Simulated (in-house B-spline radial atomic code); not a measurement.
Radial electron density of the astatine ion At³⁺, [Xe] 4f14 5d10 6s2 6p2. Method: Dirac-Kohn-Sham BHandHLYP, spherical fractional occupations, Fermi nucleus of rms radius 5.53912 fm. Calculated with a B-spline radial code for spherical atoms.

Caution: exact exchange at fractional occupations of open shells leaves self-interaction of up to several eV.

Columns: r (bohr), 4πr²n(r) (electrons per bohr), bar.

```
0.000367    3.433 #
0.000459     4.84 #
0.000573    6.761 ##
0.000717    9.418 ###
0.000895    12.98 ####
 0.00112    17.79 #####
  0.0014    24.11 #######
 0.00175    32.27 #########
 0.00218    42.36 ############
 0.00273    54.92 ###############
 0.00341    69.37 ###################
 0.00426    85.16 #######################
 0.00532    100.9 ############################
 0.00665    114.7 ###############################
  0.0083      124 ##################################
  0.0104    126.8 ###################################
   0.013      123 ##################################
  0.0162    115.8 ################################
  0.0202    111.7 ###############################
  0.0253    117.8 ################################
  0.0316    135.2 #####################################
  0.0395    154.8 ##########################################
  0.0493    160.8 ############################################
  0.0616    147.1 ########################################
   0.077      130 ####################################
  0.0962    133.4 #####################################
    0.12    150.9 #########################################
    0.15    145.9 ########################################
   0.188      110 ##############################
   0.235    89.03 ########################
   0.293    100.6 ############################
   0.366      102 ############################
   0.457    71.82 ####################
   0.572    41.49 ###########
   0.714    30.93 ########
   0.892    26.14 #######
    1.12    17.61 #####
    1.39    9.969 ###
    1.74    5.329 #
    2.18    2.813 #
    2.72    1.256 
     3.4   0.3943 
    4.24  0.07844 
     5.3  0.00817 
    6.62 0.0003918 
    8.28 6.701e-06
```

On this grid the curve has 4 maxima, near 0.0104, 0.0493, 0.12, 0.366 bohr.

The 6p1/2 radial function P(r) = rR(r), positive near the nucleus, with its small component Q(r) (sign convention: Q ≈ (P' + κP/r)/2c):

```csv
r (bohr),P,Q
0.000235,0.001371,0.00409
0.000367,0.002132,0.005796
0.000573,0.003248,0.008143
0.000895,0.004967,0.01134
0.0014,0.007732,0.01561
0.00218,0.01226,0.02101
0.00341,0.02002,0.02754
0.00532,0.03309,0.03437
0.0083,0.05438,0.03965
0.013,0.08572,0.03981
0.0202,0.1196,0.03038
0.0316,0.129,0.009186
0.0493,0.06106,-0.01515
0.077,-0.09784,-0.02206
0.12,-0.1797,-0.001571
0.188,0.05111,0.01596
0.293,0.2613,0.001566
0.457,-0.1145,-0.01082
0.714,-0.3956,-3.678e-05
1.12,0.2113,0.006699
1.74,0.7841,0.002528
2.72,0.5734,-0.000665
4.24,0.1434,-0.0004361
6.62,0.008289,-3.402e-05
```

Time and hardware: the run behind this took 4.5 s of wall time on one thread (processor not recorded).
